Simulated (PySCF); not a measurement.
**`InChI=1S/C2H10NSi2/c1-3-5-2-4/h3,5H,2H2,1,4H3/q-1`, charge -1**

Geometry:
| atom | x (Å) | y (Å) | z (Å) |
| --- | --- | --- | --- |
| C1 | -2.754 | 0.525 | -0.016 |
| N2 | -1.567 | -0.015 | 0.553 |
| Si3 | -0.069 | 0.470 | -0.290 |
| C4 | 1.185 | -0.798 | 0.440 |
| Si5 | 2.641 | 0.202 | -0.147 |
| H6 | -2.630 | 1.606 | -0.080 |
| H7 | -2.963 | 0.167 | -1.044 |
| H8 | -3.641 | 0.304 | 0.597 |
| H9 | -1.677 | -1.019 | 0.677 |
| H10 | -0.255 | -0.209 | -1.660 |
| H11 | 1.184 | -1.826 | 0.062 |
| H12 | 1.164 | -0.849 | 1.531 |
| H13 | 2.618 | 0.489 | -1.581 |
| H14 | 2.793 | 1.452 | 0.595 |
| H15 | 3.967 | -0.493 | 0.032 |

Total charge -1.

Theory: GIAO B97-2/aug-pcSseg-1 magnetisability, rotational g tensor and spin-rotation constants, non-relativistic, gas phase (PySCF). Geometry: GFN2-xTB.

For an ion the centre-of-mass motion in the field is neglected. The highest occupied orbital is unbound at this level, so the values depend on the basis.

Give the nuclear spin-rotation constants along the inertial axes (H = +C I·J) beside the isotropic shieldings.

Rotational constants 11.4543, 1.2473, 1.1765 GHz. A star marks the isotopologue with that one atom substituted, in its own axes.
```csv
atom,isotope,Caa (kHz),Cbb (kHz),Ccc (kHz),mean (kHz),σ (ppm)
N2,14N,0.682,0.041,0.060,0.261,221.3
H6,1H,-0.898,0.024,-0.056,-0.310,28.4
H7,1H,-0.865,-0.092,0.048,-0.303,28.6
H8,1H,0.004,-0.051,-0.085,-0.044,28.7
H9,1H,-1.385,0.013,-0.089,-0.487,32.1
H10,1H,-0.579,-0.066,0.064,-0.194,26.6
H11,1H,-0.884,-0.066,-0.021,-0.324,30.6
H12,1H,-1.187,-0.043,-0.053,-0.428,32.4
H13,1H,-0.914,-0.008,-0.023,-0.315,28.6
H14,1H,-0.884,-0.061,0.054,-0.297,27.3
H15,1H,0.341,-0.052,-0.072,0.072,27.0
C1,13C*,1.765,0.233,0.212,0.736,149.2
Si3,29Si*,-7.413,-0.786,-0.773,-2.991,345.0
C4,13C*,1.268,0.147,0.110,0.508,194.6
Si5,29Si*,-5.912,-0.609,-0.597,-2.373,457.7
```
For the geometry as given, no vibrational averaging.

How do the rotational constants and the g tensor change when H6, H7, H8, H9, H10, H11, H12, H13, H14, H15 are replaced by deuterium?

Constants 7.8110, 1.0533, 0.9956 GHz; g -0.1320, -0.0248, -0.0202, against -0.1932, -0.0293, -0.0238 before.

The PySCF run behind this (15 atoms in its input) took 65 s of wall time on one thread of Arm Neoverse N1, with a peak memory of 0.92 GiB. The host was shared with other jobs, which can slow a run.
